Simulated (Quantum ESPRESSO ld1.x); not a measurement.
The run below uses ld1.x (Quantum ESPRESSO 7.5).

```
 &input
    atom='Fm',
    iswitch=1,
    rel=2,
    dft='PBESOL',
    config='[He] 2s2 2p5',
    rel_dist='average',
    verbosity='high',
    lsmall=.true.,
    prefix='ld1',
    max_out_wfc=37,
    file_charge='ld1.rho',
 /
```

Command: `OMP_NUM_THREADS=1 ld1.x < ld1.in > ld1.out`

It prints (banner and zero overlaps left out):

```
     Program LD1 v.7.5 starts

     --------------------------- All-electron run ----------------------------

     dirac relativistic calculation

     atomic number is100.00
     dft =PBESOL   lsd =0 sic =0 latt =0  beta=0.20 tr2=1.0E-14
     Exchange-correlation= PBESOL
                           (   1   4  10   8   0   0   0)
     mesh =2153 r(mesh) = 100.56757 a.u. xmin = -8.00 dx = 0.00800
     1 Ry =  13.60569312 eV, c = 137.03599908

     n l j   nl                  e(Ry)          e(Ha)          e(eV)
     Spin orbit split results
     1 0 0.5 1S 1( 2.00)  -11271.766350203   -5635.883175102-153360.1939150
     2 0 0.5 2S 1( 2.00)   -2755.073429167   -1377.536714584 -37484.6836086
     2 1 0.5 2P 1( 1.67)   -2703.121895982   -1351.560947991 -36777.8469908
     2 1 1.5 2P 1( 3.33)   -2254.249551891   -1127.124775946 -30670.6276257
     Averaged results
     1 0     1S 1( 2.00)  -11271.766350203   -5635.883175102-153360.1939150
     2 0     2S 1( 2.00)   -2755.073429167   -1377.536714584 -37484.6836086
     2 1     2P 1( 5.00)   -2403.873666588   -1201.936833294 -32706.3674140

     final scf error:  6.3E-15 reached in  21 iterations

     Etot =  -42023.363062 Ry,  -21011.681531 Ha, -571756.981817 eV

     Ekin =   59263.140497 Ry,   29631.570248 Ha,  806316.103107 eV
     Encl = -102972.921655 Ry,  -51486.460827 Ha,-1401017.972010 eV
     Eh   =    2064.058849 Ry,    1032.029424 Ha,   28082.951284 eV
     Exc  =    -377.640753 Ry,    -188.820377 Ha,   -5138.064198 eV
```

Run on one thread of a shared host, so times are rough (Intel(R) Xeon(R) Processor @ 2.60GHz): 0.53 s of CPU time, 0.56 s wall, 21 iterations on 2153 mesh points.
